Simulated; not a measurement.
A set of 12 reactions (group exchange), with CCSD(T)/CBS values in kJ/mol:

```tsv
reaction	ΔE
`C=COCCC` + `C=C=CC` → `C=C=C(C)C` + `C=COCC`	-11.8
`O[SiH2][O][GeH3]` + `[OH][GeH2][GeH3]` → `[OH][GeH]([GeH3])[GeH3]` + `O[SiH2]O`	0.1
`FC(I)CI` + `CC` → `CCCI` + `FCI`	12.2
`FC1([TeH])CO1` + `CCCl` → `ClC[TeH]` + `CC1(F)CO1`	-20.1
`O=C=C[SiH3]` + CH₃NH₂ → `NCC=C=O` + SiH₄	69.4
`[GeH3][CH]1C=N1` + `OC(F)F` → `O[C](F)(F)[GeH3]` + `C1=NC1`	32.4
`F[SiH]([SiH3])Cl` + `C[SiH2]/C(F)=C\F` → `C[SiH2][SiH](F)[SiH3]` + `F/C=C(\F)Cl`	179.5
`C=C=C[SiH3]` + `F[CH2][AlH][F]` → `[F][AlH][CH](F)[SiH3]` + `C=C=C`	15.5
`O=COC[SiH3]` + `C=CC` → `C/C=C\C[SiH3]` + `O=CO`	-63.8
`C[C@]1(F)O[Si@H]1O` + `F[SiH](F)[SiH3]` → `C[SiH2][SiH](F)F` + `O[Si@H]1O[C@H]1F`	-11.3
`C=[N][AlH][SiH2]Br` + `C1=CN1` → `Br[SiH2]C1=CN1` + `C=[N][AlH2]`	-23.5
`C[SiH](C)Br` + `[SiH3]Cl` → `C[SiH](C)[SiH2]Cl` + HBr	108.8
```

Calculated with an electronic-structure code (gas phase, PBE0-D4/def2-TZVP geometries, no zero-point term in ΔE). CCSD(T)/CBS is the MP2 limit (def2-TZVPP, def2-QZVPP) plus CCSD(T) − MP2 in def2-TZVPP, frozen cores. This one scheme is used for every species. Double bonds are as drawn, so ΔE can hold a change between cis and trans. Functionals use def2-TZVPP. B3LYP here is the variant with VWN-RPA as its local correlation; programs differ in this. def2 core potentials past Kr. For Br, Ge, I, Te outer-core shells are correlated without core-valence functions, which leaves a few kJ/mol of doubt a bond. Scalar relativity is left out up to krypton. Each species was taken in one conformer, which may not be the lowest.

(1) Give the mean, mean absolute and largest difference (level minus CCSD(T)/CBS, kJ/mol) for: PBE-D4, r2SCAN-D4, PBE0-D4, B3LYP-D4, ωB97X-V, r2SCAN, PBE0, B3LYP, MP2/def2-TZVPP, CCSD/def2-TZVPP, CCSD(T)/def2-TZVPP, MP2/def2-QZVPP, MP2/CBS(def2), CCSD/CBS(def2). (Best estimate.)

The largest T1 diagnostic in the set is 0.016, for `O=CO` (customary mark 0.02).

CCSD(T)/CBS is a level of theory with its own doubt, and the functionals carry their triple-zeta basis error, so these figures describe this set and don't rank the functionals.

## Answers

(1) The program gave:
```tsv
level	mean	mean absolute	largest
PBE-D4	-4.9	8.0	-27.9
r2SCAN-D4	-1.1	3.2	-9.9
PBE0-D4	-3.2	5.1	-18.6
B3LYP-D4	-1.2	3.0	-7.5
ωB97X-V	-0.3	2.8	6.3
r2SCAN	-0.8	3.1	-9.6
PBE0	-2.4	4.4	-18.0
B3LYP	0.1	2.6	9.4
MP2/def2-TZVPP	0.8	4.7	-10.9
CCSD/def2-TZVPP	0.5	1.7	5.8
CCSD(T)/def2-TZVPP	-0.1	1.7	-4.2
MP2/def2-QZVPP	0.9	5.0	-11.2
MP2/CBS(def2)	0.9	5.1	-10.8
CCSD/CBS(def2)	0.6	1.2	3.5
```

Wall-clock times of runs on species here (2 to 16 atoms): PBE-D4/def2-TZVPP single point (48 runs), 0.55 to 15 s each on 2 to 4 threads, plus one NVIDIA H100 GPU for 3 of the runs; r2SCAN-D4/def2-TZVPP single point (48 runs), 1.1 to 22 s each on 2 to 4 threads, plus one NVIDIA H100 GPU for 3 of the runs; MP2/def2-QZVPP single point (42 runs), 3.2 to 49 s each on 2 to 4 threads, plus one NVIDIA H100 GPU for 4 of the runs; PBE0-D4/def2-TZVP vibrational analysis (38 runs), 3.5 s to 5.4 min each on 2 to 4 threads. They ran on various AMD EPYC, Arm Neoverse and Intel Xeon processors (where recorded). Some hosts and some GPUs were shared, so the times are rough. The program was a development build.
